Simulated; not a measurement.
Valence configurations of At II. All-electron calculation, scalar-relativistic Kohn-Sham, PBE, spin-unpolarised, spherical densities, finite nucleus; Fermi nuclear charge, rms radius 5.5391 fm. Program: a radial shooting solver on a logarithmic mesh with Libxc functionals. Energies are relative to [Hg] 6p4; eigenvalues in eV.

\begin{tabular}{lrrrrr}
valence & E (eV) & e(4f) & e(5d) & e(6p) & e(6s) \\ \hline
[Hg] 6p4 & 0.000 & -203.55 & -48.594 & -14.470 & -27.841 \\
[Xe] 4f14 5d10 6s1.5 6p4.5 & 6.720 & -204.44 & -49.398 & -14.833 & -28.345 \\
[Xe] 4f14 5d10 6s1 6p5 & 13.509 & -205.32 & -50.188 & -15.186 & -28.837 \\
[Xe] 4f14 5d9.5 6s2 6p4.5 & 17.500 & -206.98 & -51.033 & -15.123 & -28.934 \\
[Xe] 4f14 5d9 6s2 6p5 & 35.892 & -210.41 & -53.453 & -15.762 & -30.004 \\
[Xe] 4f14 5d8.5 6s2 6p5.5 & 55.171 & -213.85 & -55.854 & -16.389 & -31.054 \\
[Xe] 4f13.5 5d10 6s2 6p4.5 & 97.065 & -214.42 & -52.090 & -15.178 & -29.079 \\
[Xe] 4f13.5 5d9.5 6s2 6p5 & 115.96 & -217.88 & -54.541 & -15.821 & -30.157 \\
[Xe] 4f13.5 5d9.5 6s1.5 6p5.5 & 123.16 & -218.75 & -55.312 & -16.164 & -30.633 \\
[Xe] 4f13 5d9.5 6s2 6p5.5 & 219.57 & -228.94 & -58.091 & -16.512 & -31.370 \\
\end{tabular}

NIST lists [Hg] 6p4 as the ground configuration; this level of theory agrees among the configurations tried. The energies are those of spherical spin-averaged densities, not of single terms.

Time and hardware: 10 timed runs behind this took 0.16 to 0.17 s of wall time each (median 0.17 s), on one thread (processor not recorded).
